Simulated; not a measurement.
# Energy profile

The step: CH₄ClGaO ([CH3][Ga]([OH])[Cl]) → GaClO + CH₄; bonds formed: C2–H4; bonds broken: Ga1–C2, O3–H4 (atoms numbered as in the saddle structure below).

| atom | x (Å) | y (Å) | z (Å) |
| --- | --- | --- | --- |
| Ga1 | -0.6981 | 0.3696 | -1.1103 |
| C2 | 0.4760 | -0.1825 | 0.7396 |
| O3 | -1.0602 | -1.2958 | -1.1763 |
| H4 | -0.2292 | -0.9833 | -0.0595 |
| Cl5 | -0.6121 | 2.4219 | -1.5502 |
| H6 | -0.0289 | 0.5017 | 1.4256 |
| H7 | 1.4262 | 0.2448 | 0.4100 |
| H8 | 0.7262 | -1.0765 | 1.3212 |

Electronic energies by CCSD(T) at an estimated basis limit (MP2 extrapolated from triple and quadruple zeta, plus CCSD(T) − MP2 in triple zeta), on PBE0-D4/def2-TZVP structures; CH4ClGaO, singlet; no counterpoise correction. Basis: def2-TZVPP and def2-QZVPP; cores frozen in the correlated methods. Filled d shells of the heavier atoms are correlated. The def2 sets are not built for correlating such inner shells, so the correlated values are less sure here. Extrapolation: Hartree–Fock as exp(−7.88 √X), correlation as X^−2.97.

(1) Give the profile in kJ/mol, counted from the start structure. (To be estimated.)

T1 diagnostic: at most 0.023.

Results:

(1) Computed:
| point | kJ/mol |
| --- | --- |
| start structure | 0.0 |
| saddle | 321.7 |
| end structure | 209.1 |
| separated: GaClO (linked as [O][Ga][Cl]; Ga1, O3, Cl5; singlet) + CH4 (C2, H4, H6, H7, H8; singlet) | 217.9 |

For scale, one of the runs: CCSD(T)/def2-TZVPP, 208 basis functions (an equivalent command: `dft run in.yaml --threads 4`). Time: 86 s of wall clock on 4 CPU threads; the host was shared. Peak host memory: 2.8 GiB.
